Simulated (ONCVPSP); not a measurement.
iodine: ONCV pseudisation with LDA (Perdew-Zunger), fully relativistic reference atom.

- Element: I (Z = 53)
- Generator: ONCVPSP 4.0.1
- Type: optimised norm-conserving Vanderbilt (ONCV)
- Functional: LDA (Perdew-Zunger)
- Relativity: fully relativistic
- Frozen core: [Kr] 4d10
- Valence charge: 7
- Reference configuration: 5s2 5p4 (charge +1)
- Partial waves: 5s: rc 1.40 bohr, ncon 5, nbas 8, qcut 5 1/bohr, 2 projectors, debl 2.8 Ha; 5p: rc 1.65 bohr, ncon 3, nbas 6, qcut 4.9 1/bohr, 2 projectors, debl 0.5 Ha; d scattering state at 0.42 Ha: rc 1.50 bohr, ncon 5, nbas 9, qcut 7 1/bohr, 1 projector
- Local potential: polynomial inside 1.05 bohr (lpopt 5, dvloc0 6 Ha)
- Core correction: Teter function, fcfact 4, rcfact 1.75

Open shells are filled in proportion to 2j + 1.

All-electron outer shells of the reference configuration (LDA (Perdew-Zunger), scalar-relativistic, ld1.x):

```csv
shell,level (eV),outermost node (bohr),outermost maximum (bohr)
4p,-136.91,0.37,0.72
4d,-59.88,0.35,0.78
5s,-26.52,0.88,1.68
5p,-15.54,0.96,1.97
```

(1) Does the generator finish with these settings?

Results:

(1) No. ONCVPSP 4.0.1 stopped with "optimize: ERROR ps0norm > uunorm, code will stop": the continuity conditions at rc already need more norm inside rc than the all-electron wave has, so norm conservation cannot be met. It happened in the s channel.

The ONCVPSP run behind this lasted 0.28 s of wall time on one thread (processor not recorded).
